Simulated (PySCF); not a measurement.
Someone meant to run PBE/def2-SVP run with PySCF on MoO$_{4}$, charge -2, singlet, geometry from GFN2-xTB (such geometries of metal compounds can be far from the true shape) (core potentials on Mo) (in this run its highest filled SCF level lies above zero, so its values depend strongly on the basis, on diffuse functions most of all).

The PySCF input:
```python
from pyscf import gto, scf, dft

mol = gto.M(
    atom='''
Mo
O  1 1.718076
O  1 1.718076 2 109.471220
O  1 1.718076 2 109.471221 3 120.000000
O  1 1.718076 2 109.471221 3 -120.000000
''',
    basis='def2-svp',
    ecp={'Mo': 'def2-svp'},
    charge=-2,
    spin=2,
    verbose=4,
)

mf = dft.UKS(mol)
mf.xc = 'pbe'
mf.kernel()
```

Output, abridged:

```
cycle= 19 E= -368.406731434237  delta_E= 0.125  |g|= 0.566  |ddm|= 1.18

cycle= 20 E= -368.49952013776  delta_E= -0.0928  |g|= 0.355  |ddm|= 0.478

cycle= 21 E= -368.537071623923  delta_E= -0.0376  |g|= 0.232  |ddm|= 0.336

cycle= 22 E= -368.543053524464  delta_E= -0.00598  |g|= 0.206  |ddm|= 0.706

cycle= 23 E= -368.562450247112  delta_E= -0.0194  |g|= 0.0576  |ddm|= 0.467

cycle= 24 E= -368.563889242493  delta_E= -0.00144  |g|= 0.0196  |ddm|= 0.134

cycle= 25 E= -368.564064507051  delta_E= -0.000175  |g|= 0.00731  |ddm|= 0.0453

cycle= 26 E= -368.564068658125  delta_E= -4.15e-06  |g|= 0.00663  |ddm|= 0.0108

cycle= 27 E= -368.564071196427  delta_E= -2.54e-06  |g|= 0.00611  |ddm|= 0.00817

cycle= 28 E= -368.564088144135  delta_E= -1.69e-05  |g|= 0.00128  |ddm|= 0.0104

cycle= 29 E= -368.564085980305  delta_E= 2.16e-06  |g|= 0.00256  |ddm|= 0.00699

cycle= 30 E= -368.564088538556  delta_E= -2.56e-06  |g|= 0.00108  |ddm|= 0.00236

cycle= 31 E= -368.564088301273  delta_E= 2.37e-07  |g|= 0.00128  |ddm|= 0.00342

cycle= 32 E= -368.56408901999  delta_E= -7.19e-07  |g|= 0.000446  |ddm|= 0.00303

cycle= 33 E= -368.564088931782  delta_E= 8.82e-08  |g|= 0.00062  |ddm|= 0.000818

cycle= 34 E= -368.5640890721  delta_E= -1.4e-07  |g|= 0.000313  |ddm|= 0.000924

cycle= 35 E= -368.564089118831  delta_E= -4.67e-08  |g|= 4.77e-05  |ddm|= 0.000456

cycle= 36 E= -368.564089111073  delta_E= 7.76e-09  |g|= 0.000135  |ddm|= 0.000175

cycle= 37 E= -368.564089118474  delta_E= -7.4e-09  |g|= 5.38e-05  |ddm|= 0.000175

cycle= 38 E= -368.564089119285  delta_E= -8.11e-10  |g|= 3.44e-05  |ddm|= 7.76e-05

cycle= 39 E= -368.56408911966  delta_E= -3.75e-10  |g|= 2e-05  |ddm|= 3.7e-05

Extra cycle  E= -368.564088899998  delta_E= 2.2e-07  |g|= 0.000674  |ddm|= 0.00121
SCF not converged.
SCF energy = -368.564088899998 after 50 cycles  <S^2> = 2.0061392  2S+1 = 3.00409
```

Task: What went wrong, and how is it mended?

Result: The spin was typed as 2, another state of the same parity. The run doesn't converge: `SCF not converged.`. Mend: spin=0.
```diff
     charge=-2,
-    spin=2,
+    spin=0,
 )
-mf = dft.UKS(mol)
+mf = dft.RKS(mol)
 mf.xc = 'pbe'
```
The mended run converges to -368.71065 Eh.
